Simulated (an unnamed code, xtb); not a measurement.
**C4H5BFN: 7 structures ranked**

7 gas-phase structures of C4H5BFN, from a drawn sample of its isomers (lower ones may exist). Each was relaxed with GFN2-xTB:

A. `Bc1cc[nH]c1F`, a singlet
B. `Bc1c[nH]c(F)c1`, a singlet
C. `Bn1cccc1F`, a singlet
D. `Bc1[nH]ccc1F`, a singlet
E. `Bc1cc(F)c[nH]1`, a singlet
F. `Bn1ccc(F)c1`, a singlet
G. `Bc1ccc(F)[nH]1`, a singlet

Task: Which do you expect lowest at r2SCAN-D4/def2-SVP, and how would the others follow?

Result: Calculated order at r2SCAN-D4/def2-SVP: C (0.000), F (0.026), G (0.394), D (0.402), E (0.516), A (0.582), B (0.668) eV. Less than 1 kcal/mol parts C and F; G and D, so the order within those pairs means little.

Energies above the lowest of each column, in eV; the last columns are at B3LYP/def2-SVP geometries and were run for some of them only (a dash: not run or not comparable):

| structure | GFN2-xTB | HF/STO-3G | r2SCAN-D4/def2-SVP | B3LYP/def2-SVP | CCSD(T)/def2-SVP + ΔMP2/def2-TZVPP |
| --- | --- | --- | --- | --- | --- |
| C | 0.000 | 0.000 | 0.000 | 0.000 | 0.006 |
| F | 0.013 | 0.077 | 0.026 | 0.010 | 0.000 |
| G | 0.779 | 0.963 | 0.394 | 0.453 | 0.559 |
| D | 0.795 | 0.972 | 0.402 | 0.461 | 0.576 |
| E | 0.843 | 1.116 | 0.516 | 0.567 | 0.655 |
| A | 0.938 | 1.039 | 0.582 | 0.629 | 0.707 |
| B | 0.974 | 1.152 | 0.668 | – | – |

CCSD(T)/def2-SVP + ΔMP2/def2-TZVPP has C and F within 1 kcal/mol of each other at the bottom, and every level picks one of them. CCSD(T)/def2-SVP + ΔMP2/def2-TZVPP orders those it was run on as F (0.000), C (0.006), G (0.559), D (0.576), E (0.655), A (0.707) eV. Less than 1 kcal/mol parts F and C; G and D, so the order within those pairs means little. Flexible structures stand in one conformer each, not always the lowest. Frequencies (GFN2-xTB) were run for A, C, D, E, F, G alone. ΔMP2 is the change of the MP2 energy from the smaller to the larger basis.

Over these structures GFN2-xTB departs from r2SCAN-D4/def2-SVP by 0.147 eV on average once a common shift is removed. The r2SCAN-D4/def2-SVP energy: about 7.2 s on a shared host (unnamed code).

Hardware for the timed runs behind this: 2 threads of Intel Xeon at 2.5 GHz (Skylake/Cascade Lake). The machines were shared with other jobs. The unnamed code was a development build.
